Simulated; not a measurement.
A set of 12 reactions (ligand exchange), with CCSD(T)/CBS values in kJ/mol:

| reaction | ΔE |
| --- | --- |
| `O[BH][GeH2][CH2]O` + NH₃ → `[NH2][GeH2][CH2]O` + `BO` | -21.4 |
| `N[SiH2]O[Si](N)(Cl)Cl` + `O[SiH3]` → `N[SiH2]O[SiH3]` + `N[Si](O)(Cl)Cl` | 5.2 |
| `O=C=N[Si](F)(Cl)Cl` + CH₃OH → `CO[Si](F)(Cl)Cl` + `N=C=O` | -19.2 |
| `[OH][GaH][Si](F)(F)F` + NH₃ → `[NH2][GaH][OH]` + `F[SiH](F)F` | -44.0 |
| `[OH][AlH][OH]` + `N[SiH3]` → `[OH][AlH][NH][SiH3]` + H₂O | 32.8 |
| `[F][GeH]([F])[Cl]` + `O[SiH3]` → `[F][GeH]([F])[O][SiH3]` + HCl | 8.7 |
| `C[Si](N)(F)Cl` + PH₃ → `C[Si](N)(F)P` + HCl | 88.7 |
| `CN(C)B(F)S` + CH₃OH → `COB(F)S` + `CNC` | -8.3 |
| `C[O][Sn][Cl]` + CH₃SH → `C[O][Sn][S]C` + HCl | 58.0 |
| `F[CH]([SiH3])[AlH][SiH3]` + `[OH][Al]([SH])[Cl]` → `[SiH3][O][Al]([SH])[Cl]` + `F[CH]([AlH2])[SiH3]` | -98.4 |
| `BB(F)/C=C/C` + CH₃OH → `BB(F)OC` + `C=CC` | -121.6 |
| `O[SiH2]C1=NC1` + `O[Si](O)(O)O` → `O[SiH2]O[Si](O)(O)O` + `C1=NC1` | -110.9 |

Gas-phase electronic energies from the program, PBE0-D4/def2-TZVP geometries. CBS: MP2 limit from def2 TZ/QZ plus the TZ coupled-cluster correction, frozen cores. This one scheme is used for every species. DFT in def2-TZVPP. B3LYP here is the variant with VWN-RPA as its local correlation; programs differ in this. Elements past krypton have def2 core potentials. For Ga, Ge, Sn outer-core shells are correlated without core-valence functions, which leaves a few kJ/mol of doubt a bond. Scalar relativity is left out up to krypton. One conformer a species, not always the lowest.

Task: Give the mean, mean absolute and largest difference (level minus CCSD(T)/CBS, kJ/mol) for: PBE-D4, PBE0-D4, B3LYP-D4, ωB97M-V, r2SCAN, MP2/def2-TZVPP, SCS-MP2/def2-TZVPP, CCSD/def2-TZVPP, CCSD(T)/def2-TZVPP, MP2/def2-QZVPP, SCS-MP2/def2-QZVPP, HF/CBS(def2), MP2/CBS(def2), CCSD/CBS(def2). (Best estimate.)

Result: Computed: 
| level | mean | mean absolute | largest |
| --- | --- | --- | --- |
| PBE-D4 | 7.4 | 9.5 | 29.3 |
| PBE0-D4 | 5.4 | 6.2 | 19.1 |
| B3LYP-D4 | 1.7 | 2.9 | 13.8 |
| ωB97M-V | 1.3 | 3.6 | 7.9 |
| r2SCAN | 2.7 | 4.1 | 9.1 |
| MP2/def2-TZVPP | -1.6 | 3.4 | -8.5 |
| SCS-MP2/def2-TZVPP | -2.4 | 4.6 | -14.3 |
| CCSD/def2-TZVPP | -1.3 | 2.7 | -4.4 |
| CCSD(T)/def2-TZVPP | -1.0 | 1.2 | -2.9 |
| MP2/def2-QZVPP | -1.2 | 3.1 | -9.5 |
| SCS-MP2/def2-QZVPP | -2.1 | 4.5 | -15.3 |
| HF/CBS(def2) | -4.4 | 13.9 | -37.1 |
| MP2/CBS(def2) | -0.6 | 3.2 | -8.5 |
| CCSD/CBS(def2) | -0.3 | 1.9 | -4.6 |

The largest T1 diagnostic in the set is 0.018, for `N=C=O` (customary mark 0.02).

CCSD(T)/CBS is a level of theory with its own doubt, and the functionals carry their triple-zeta basis error, so these figures describe this set and don't rank the functionals.

Wall-clock times of runs on species here (2 to 13 atoms): PBE-D4/def2-TZVPP single point (42 runs), 0.25 to 6.5 s each on 2 to 4 threads, plus one NVIDIA H100 GPU for 3 of the runs; B97M-V/def2-TZVPP single point (31 runs), 0.55 to 18 s each on 2 to 4 threads; PBE0-D4/def2-TZVP relaxation (42 runs), 0.65 s to 3.9 min each on 2 to 4 threads, plus one NVIDIA H100 GPU for 6 of the runs; PBE0-D4/def2-TZVP vibrational analysis (29 runs), 0.8 s to 5.5 min each on 2 to 4 threads. They ran on various AMD EPYC, Arm Neoverse and Intel Xeon processors (where recorded). Some hosts and some GPUs were shared with other jobs. The program was a development build.
